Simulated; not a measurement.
```yaml
crystal:
  periodic: [false, false, false]
  atoms:
    - {symbol: Cu, position_ang: [-1.454109, 0.876810, 0.729149]}
    - {symbol: Se, position_ang: [-0.986301, -0.818397, 2.385546]}
    - {symbol: C, position_ang: [0.808314, -1.563981, 2.000929]}
    - {symbol: H, position_ang: [0.786544, -2.124887, 1.056720]}
    - {symbol: H, position_ang: [1.085707, -2.242519, 2.819977]}
    - {symbol: H, position_ang: [1.548264, -0.756781, 1.925616]}
    - {symbol: Se, position_ang: [0.222325, 0.206818, -0.888506]}
    - {symbol: C, position_ang: [-0.408516, 1.436302, -2.308852]}
    - {symbol: H, position_ang: [-1.485468, 1.615563, -2.175679]}
    - {symbol: H, position_ang: [-0.236986, 0.973610, -3.292007]}
    - {symbol: H, position_ang: [0.120226, 2.397451, -2.252894]}
basis:
  gaussian: {orbitals: def2-TZVPD, initial_orbitals: start.molden}
total_charge: -1
magnetization: {spin_polarized: true, initial_magnetization: 2}
hamiltonian: {xc: {name: wB97M-V}}
scf: {omitted_lower_state_checks: [starts]}
output: {orbitals: {seedname: orbitals}}
```

The file start.molden holds the orbitals of an earlier run on this structure, at another level or in another basis.

```sh
$ dft run in.yaml --threads 4 --pin off --events-out ev --progress --plain --max-ram 4787MiB
```

Problem. Does this run fit into the memory that it is given?

Solution. No. It has 290 basis functions, and the program plans for 6 GiB where 5 GiB are given.

The wB97M-V/def2-TZVPD single point behind this (11 atoms in its input) lasted 7 s of wall time on 4 threads of Arm Neoverse N1. The host was shared, so the time is rough. The program was a development build.
